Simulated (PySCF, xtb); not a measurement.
Ga(F)(Cl)2(OH2) (Cl₂FGaH₂O), SMILES O.[Ga]([F])([Cl])[Cl] (of its parts, which are bonded in the computed structure), neutral, multiplicity 1.

GFN2-xTB (xtb) at its own geometry gives an orbital gap of 4.97 eV and a dipole moment of 4.02 D.

The structure is a stationary point at B3LYP-D3(BJ)/def2-SVP. The structure was generated by enumeration; whether it is a known compound was not checked.

Q: What does HF/def2-TZVP (PySCF) give? (The exact figures need the calculation; the answer reports its results.)

A: gap 14.49 eV (levels -12.40 and 2.10 eV), dipole 4.46 D.
